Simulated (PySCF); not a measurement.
29Si chemical shifts

Equivalent nuclei averaged, one computed conformer, non-relativistic, no solvent. Coordinates at the GFN2-xTB level; GIAO PBE0/pcSseg-1 shieldings; PySCF.

Shieldings were converted by a linear fit to measured shifts: 29Si: δ = 279.94 − 0.822σ (rms 8.9 ppm, 72 shifts, 25.8 ppm with the 6 outliers that the fit left out vs TMS, solution or neat liquid). Occasional misses reach two or three times the rms, and more in compound classes unlike the fitted ones.

Question: Give the 29Si shifts of `C=CC#C[Si@H](O)O[SiH3]`, `[SiH3]C[SiH2]c1ncn[nH]1`, `O=C(O)C#C[SiH2]C[SiH3]`, `C=C[Si@H]1O[SiH2]OC1=O`, `N#C[C@@H]1C[Si@H]1[SiH](N)N`, `CC(C)N[Si@@H]1C=CC[SiH2]1`, `CC/C=C/[Si@H]1CC[SiH2]N1`.

Answer: 
```csv
compound,environment,δ (ppm)
[CH2:1]=[CH:2][C:3]#[C:4][Si@H:5]([OH:6])[O:7][SiH3:8],"Si8: silicon bonded to O, 3 H",-45.0
[CH2:1]=[CH:2][C:3]#[C:4][Si@H:5]([OH:6])[O:7][SiH3:8],"Si5: silicon bonded to C, 2 O, H",-58.0
[SiH3:1][CH2:2][SiH2:3][c:4]1[n:5][cH:6][n:7][nH:8]1,"Si3: silicon bonded to 2 C, 2 H",-54.8
[SiH3:1][CH2:2][SiH2:3][c:4]1[n:5][cH:6][n:7][nH:8]1,"Si1: silicon bonded to C, 3 H",-67.4
[O:1]=[C:2]([OH:3])[C:4]#[C:5][SiH2:6][CH2:7][SiH3:8],"Si6: silicon bonded to 2 C, 2 H",-59.5
[O:1]=[C:2]([OH:3])[C:4]#[C:5][SiH2:6][CH2:7][SiH3:8],"Si8: silicon bonded to C, 3 H",-69.0
[CH2:1]=[CH:2][Si@H:3]1[O:4][SiH2:5][O:6][C:7]1=[O:8],"Si5: silicon bonded to 2 O, 2 H, in a 5-membered ring",-21.2
[CH2:1]=[CH:2][Si@H:3]1[O:4][SiH2:5][O:6][C:7]1=[O:8],"Si3: silicon bonded to 2 C, O, H, in a 5-membered ring",-48.9
[N:1]#[C:2][C@@H:3]1[CH2:4][Si@H:5]1[SiH:6]([NH2:7])[NH2:8],"Si6: silicon bonded to 2 N, Si, H",-29.6
[N:1]#[C:2][C@@H:3]1[CH2:4][Si@H:5]1[SiH:6]([NH2:7])[NH2:8],"Si5: silicon bonded to 2 C, Si, H, in a 3-membered ring",-134.0
[CH3:1][CH:2]([CH3:3])[NH:4][Si@@H:5]1[CH:6]=[CH:7][CH2:8][SiH2:9]1,"Si5: silicon bonded to C, N, Si, H, in a 5-membered ring",-24.9
[CH3:1][CH:2]([CH3:3])[NH:4][Si@@H:5]1[CH:6]=[CH:7][CH2:8][SiH2:9]1,"Si9: silicon bonded to C, Si, 2 H, in a 5-membered ring",-80.1
[CH3:1][CH2:2]/[CH:3]=[CH:4]/[Si@H:5]1[CH2:6][CH2:7][SiH2:8][NH:9]1,"Si5: silicon bonded to 2 C, N, H, in a 5-membered ring",-11.0
[CH3:1][CH2:2]/[CH:3]=[CH:4]/[Si@H:5]1[CH2:6][CH2:7][SiH2:8][NH:9]1,"Si8: silicon bonded to C, N, 2 H, in a 5-membered ring",-26.7
```

Question: Match the shifts -15.4, -40.4, -60.6 ppm to `C=C[C@](C)(N)C[SiH2]CC#N`, `Cc1cc(C)n([SiH](C)C)n1`, `N#C[SiH2]CNCC1CCC1`.

Answer: -15.4: Cc1cc(C)n([SiH](C)C)n1 (silicon bonded to 2 C, N, H); -40.4: C=C[C@](C)(N)C[SiH2]CC#N (silicon bonded to 2 C, 2 H); -60.6: N#C[SiH2]CNCC1CCC1 (silicon bonded to 2 C, 2 H).

Cost: 10 timed runs behind this (PBE0/pcSseg-1 NMR shielding; inputs of 14 to 24 atoms) took 36 s to 3 min of wall time each (median 68 s), on one thread of various Arm Neoverse and Intel Xeon processors (where recorded). Some hosts were shared with other jobs.
